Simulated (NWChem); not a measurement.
BNH₃Cl₃; SMILES of its parts ClB(Cl)Cl.N

```xyz
8

B      0.0000     0.0000     0.0907
Cl     0.2650    -1.7606    -0.3704
Cl     1.3923     1.1098    -0.3704
Cl    -1.6572     0.6509    -0.3704
N      0.0000     0.0000     1.7267
H     -0.1442     0.9589     2.0809
H      0.9025    -0.3545     2.0809
H     -0.7583    -0.6044     2.0809
```
Atoms are numbered in this order, from 1.

Results from NWChem. Pople sets run with spherical d functions. The geometry was optimised at PBE-D3(BJ)/def2-SVP. Ions are spin-unrestricted doublets at the neutral geometry. Hybrids' shares of exact exchange are those that their runs print; pure functionals count as 0. The functionals differ in more than this share.

```csv
row,share of exact exchange,ΔSCF ionisation energy minus −ε(HOMO) (eV)
PBE/6-31+G*,0.00,2.96
B3LYP/6-31+G*,0.20,2.26
PBE0/6-31+G*,0.25,2.08
BHandHLYP/6-31+G*,0.50,1.17
Hartree-Fock/6-31+G*,1.00,withheld
```

### Question
Fit a straight line of the last column on the one before it, predict the withheld value, and compare with the run.

### Answer

1. Means of the 4 shown rows: x = 0.237, y = 2.117. Slope Σ(x − x̄)(y − ȳ)/Σ(x − x̄)² = -0.4546/0.1269 = -3.583; intercept 2.968.
2. The shown rows scatter about the line by 0.008 (root mean square); the largest residual is +0.01, at B3LYP/6-31+G*.
3. At x = 1.00 (Hartree-Fock/6-31+G*; beyond the shown range) the line gives -0.62.
4. The run gives -0.77, -0.15 from the line. The line crosses zero at a share of 0.83.
